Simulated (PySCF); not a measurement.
## A survey of $^{15}$N NMR shifts

- shieldings: GIAO PBE0/pcSseg-1
- geometry from GFN2-xTB
- run in PySCF 2.14.0 with density-fitted response routines
- non-relativistic Hamiltonian, one computed conformer, gas phase, equivalent nuclei averaged

Shieldings were converted by a linear fit to measured shifts: $^{15}$N: δ = -148.07 − 0.921σ (rms 6.3 ppm, 71 shifts vs CH3NO2, solution or neat liquid). A few per cent of atoms miss by over 2 rms, more outside the fitted compound classes.

Task: Give the $^{15}$N shifts of `C=CCC(/C=N\C)=C\CC`, `N[Si@H]1CO[SiH2]C[SiH2]N1`, `CC(C)[Si@H](CC#N)[SiH2]N`, `CCN([SiH3])[SiH2]CCC#N`, `O=Cc1nnco1`, `CC(=O)[Si@H](N)N([SiH3])[SiH3]`.

Result: 
```
                                                         compound                                           environment  δ (ppm)
                                               C=CCC(/C=N\C)=C\CC                                        imine nitrogen    -50.7
       [NH2:1][Si@H:2]1[CH2:3][O:4][SiH2:5][CH2:6][SiH2:7][NH:8]1  N8: nitrogen bonded to 2 Si, H, in a 7-membered ring   -376.3
       [NH2:1][Si@H:2]1[CH2:3][O:4][SiH2:5][CH2:6][SiH2:7][NH:8]1                        N1: nitrogen bonded to Si, 2 H   -381.7
[CH3:1][CH:2]([CH3:3])[Si@H:4]([CH2:5][C:6]#[N:7])[SiH2:8][NH2:9]                                  N7: nitrile nitrogen   -124.3
[CH3:1][CH:2]([CH3:3])[Si@H:4]([CH2:5][C:6]#[N:7])[SiH2:8][NH2:9]                        N9: nitrogen bonded to Si, 2 H   -396.9
   [CH3:1][CH2:2][N:3]([SiH3:4])[SiH2:5][CH2:6][CH2:7][C:8]#[N:9]                                  N9: nitrile nitrogen   -121.0
   [CH3:1][CH2:2][N:3]([SiH3:4])[SiH2:5][CH2:6][CH2:7][C:8]#[N:9]                        N3: nitrogen bonded to C, 2 Si   -375.1
                         [O:1]=[CH:2][c:3]1[n:4][n:5][cH:6][o:7]1                N4: pyridine-type nitrogen of an azole    -30.7
                         [O:1]=[CH:2][c:3]1[n:4][n:5][cH:6][o:7]1                N5: pyridine-type nitrogen of an azole    -60.4
     [CH3:1][C:2](=[O:3])[Si@H:4]([NH2:5])[N:6]([SiH3:7])[SiH3:8]                        N5: nitrogen bonded to Si, 2 H   -363.7
     [CH3:1][C:2](=[O:3])[Si@H:4]([NH2:5])[N:6]([SiH3:7])[SiH3:8]                           N6: nitrogen bonded to 3 Si   -388.8
```

Timing: 6 timed runs behind this (PBE0/pcSseg-1 NMR shielding; inputs of 9 to 25 atoms) needed 8.7 s to 2.4 min of wall time each (median 68 s), on one thread of various AMD EPYC, Arm Neoverse and Intel Xeon processors. The hosts were shared, so the times are rough.
